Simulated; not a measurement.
Species: neutral berkelium. Configuration: [Xe] 4f14 5d10 5f10 6s1 6p6 7s2 (not the ground configuration). All-electron calculation, Dirac Kohn-Sham, PBE, spin-unpolarised, spherical densities, point nucleus; open shells fill j = l - 1/2 first. Program: a radial shooting solver on a logarithmic mesh with Libxc functionals.

Spin-orbit splittings of the eigenvalues, e(l+1/2) - e(l-1/2), with zeta = 2 splitting/(2l+1) and mean radii in bohr:

shell  occ.  splitting (eV)  zeta (eV)  <r> j=l-1/2  <r> j=l+1/2
2p        6            5003       3335      0.04175      0.05270
3p        6            1169      779.3       0.1270       0.1467
3d       10           229.3      91.73       0.1260       0.1317
4p        6           312.8      208.5       0.2909       0.3288
4d       10           56.33      22.53       0.3234       0.3344
4f       14           15.32      4.378       0.3190       0.3243
5p        6           78.50      52.33       0.6223       0.7029
5d       10           11.63      4.653       0.7755       0.8036
5f       10           1.416     0.4046        1.243        1.304
6p        6           12.02      8.014        1.495        1.771
6d        0          0.4171     0.1668        3.520        3.980
7p        0          0.5478     0.3652        5.511        6.709

Timing: the calculation behind this took 0.19 s of wall time on one thread (processor not recorded).
